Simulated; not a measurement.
Reactions of `N[Si](O)(Cl)[SbH2]`.

Calculated with an electronic-structure code (gas phase, PBE0-D4/def2-TZVP geometries, no zero-point term in ΔE). CCSD(T)/CBS adds triple-zeta CCSD(T) − MP2 to the extrapolated MP2 energy (def2 sets, frozen cores). This one scheme is used for every species. DFT in def2-TZVPP. Elements past krypton have def2 core potentials. For Sb outer-core shells are correlated without core-valence functions, which leaves a few kJ/mol of doubt a bond. One conformer a species, not always the lowest.

```json
{"reaction": "`N[Si](O)(Cl)[SbH2]` + `CCCS` → `S[CH2][SbH2]` + `CC[Si](N)(O)Cl`", "PBE-D4 (eV)": "0.29", "r2SCAN-D4 (eV)": "0.22", "MP2/CBS(def2) (eV)": "0.19", "CCSD(T)/CBS(def2) (eV)": "0.19"}
{"reaction": "`N[Si](O)(Cl)[SbH2]` + `C=C` → `C=C[Si](N)(O)Cl` + `[SbH3]`", "PBE-D4 (eV)": "0.30", "r2SCAN-D4 (eV)": "0.22", "MP2/CBS(def2) (eV)": "0.33", "CCSD(T)/CBS(def2) (eV)": "0.27"}
{"reaction": "`N[Si](O)(Cl)[SbH2]` + NH₃ → `[NH2][SbH2]` + `N[SiH](O)Cl`", "PBE-D4 (eV)": "0.68", "r2SCAN-D4 (eV)": "0.60", "MP2/CBS(def2) (eV)": "0.63", "CCSD(T)/CBS(def2) (eV)": "0.59"}
{"reaction": "`N[Si](O)(Cl)[SbH2]` + `FC([SiH3])S` → `[SiH3][CH](S)[SbH2]` + `N[Si](O)(F)Cl`", "PBE-D4 (eV)": "-1.71", "r2SCAN-D4 (eV)": "-1.93", "MP2/CBS(def2) (eV)": "-2.25", "CCSD(T)/CBS(def2) (eV)": "-2.12"}
{"reaction": "`N[Si](O)(Cl)[SbH2]` → `[NH2][SbH2]` + `O[Si]Cl`", "PBE-D4 (eV)": "2.60", "r2SCAN-D4 (eV)": "2.83", "MP2/CBS(def2) (eV)": "2.92", "CCSD(T)/CBS(def2) (eV)": "2.71"}
{"reaction": "`N[Si](O)(Cl)[SbH2]` + H–F → `N[Si](O)(F)Cl` + `[SbH3]`", "PBE-D4 (eV)": "-1.10", "r2SCAN-D4 (eV)": "-1.36", "MP2/CBS(def2) (eV)": "-1.15", "CCSD(T)/CBS(def2) (eV)": "-1.24"}
{"reaction": "`N[Si](O)(Cl)[SbH2]` + `[SiH3]CS` → `N[SiH](O)Cl` + `SC[SiH2][SbH2]`", "PBE-D4 (eV)": "-0.07", "r2SCAN-D4 (eV)": "-0.10", "MP2/CBS(def2) (eV)": "-0.10", "CCSD(T)/CBS(def2) (eV)": "-0.10"}
{"reaction": "`N[Si](O)(Cl)[SbH2]` + `NC=O` → `O=C[NH][SbH2]` + `N[SiH](O)Cl`", "PBE-D4 (eV)": "0.44", "r2SCAN-D4 (eV)": "0.36", "MP2/CBS(def2) (eV)": "0.35", "CCSD(T)/CBS(def2) (eV)": "0.32"}
{"reaction": "`N[Si](O)(Cl)[SbH2]` + `C=NCO` → `C=NC[O][SbH2]` + `N[SiH](O)Cl`", "PBE-D4 (eV)": "0.39", "r2SCAN-D4 (eV)": "0.29", "MP2/CBS(def2) (eV)": "0.32", "CCSD(T)/CBS(def2) (eV)": "0.29"}
{"reaction": "`N[Si](O)(Cl)[SbH2]` + H₂ → `N[SiH](O)[SbH2]` + HCl", "PBE-D4 (eV)": "1.03", "r2SCAN-D4 (eV)": "1.07", "MP2/CBS(def2) (eV)": "1.13", "CCSD(T)/CBS(def2) (eV)": "1.02"}
```

Largest T1 diagnostic: 0.017, for `O=C[NH][SbH2]`.

Wall-clock times of runs on species here (2 to 14 atoms): PBE-D4/def2-TZVPP single point (24 runs), 0.1 to 7.5 s each on 2 to 4 threads, plus one NVIDIA H100 GPU for one of the runs; r2SCAN-D4/def2-TZVPP single point (24 runs), 0.2 to 13 s each on 2 to 4 threads, plus one NVIDIA H100 GPU for one of the runs; PBE0-D4/def2-TZVP relaxation (24 runs), 0.15 to 69 s each on 2 to 4 threads, plus one NVIDIA H100 GPU for 2 of the runs; PBE0-D4/def2-TZVP vibrational analysis (20 runs), 0.15 s to 3.7 min each on 2 to 4 threads, plus one NVIDIA H100 GPU for one of the runs. They ran on various AMD EPYC, Arm Neoverse and Intel Xeon processors (where recorded). Some hosts and some GPUs were shared with other jobs. The program was a development build.
